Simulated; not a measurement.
Kinetic energies: the exact non-interacting value of the Kohn-Sham orbitals and orbital-free approximations, in hartree. Species: U81+ [Ne] 3s1; Si2+ [Ne] 3s2; Li [He] 2s1; Bi [Hg] 6p3; Ho39+ [Ar] 3d10. Method: non-relativistic Kohn-Sham, exchange-only PBE, spin-polarised, spherical densities, point nucleus; computed with a radial shooting solver on a logarithmic mesh with Libxc functionals. Every spin shell is full or empty, so the densities are truly spherical. Functionals are evaluated on that one density, not self-consistently.

exact: U81+ 16528.6; Si2+ 287.897; Li 7.41138; Bi 20094.2; Ho39+ 11129.7
Thomas-Fermi: U81+ 15514; Si2+ 266.10; Li 6.6442; Bi 19179; Ho39+ 10575
TF + vW: U81+ 24390; Si2+ 449.09; Li 13.854; Bi 26205; Ho39+ 15177
TF + vW/5: U81+ 17289; Si2+ 302.70; Li 8.0861; Bi 20584; Ho39+ 11495
APBEK: U81+ 16623; Si2+ 288.73; Li 7.4264; Bi 20105; Ho39+ 11169
revAPBEK: U81+ 16671; Si2+ 289.86; Li 7.4902; Bi 20132; Ho39+ 11189
Thakkar: U81+ 16547; Si2+ 287.89; Li 7.4496; Bi 19937; Ho39+ 11091
LKT: U81+ 20991; Si2+ 381.23; Li 11.672; Bi 23248; Ho39+ 13307
PG1: U81+ 20151; Si2+ 363.83; Li 11.113; Bi 22552; Ho39+ 12859
DePristo-Kress: U81+ 16604; Si2+ 287.96; Li 7.3840; Bi 20056; Ho39+ 11147
Ernzerhof: U81+ 16611; Si2+ 288.43; Li 7.6517; Bi 20001; Ho39+ 11126

Time and hardware: 5 timed runs behind this took 0.08 to 0.34 s of wall time each (median 0.12 s), on one thread (processor not recorded).
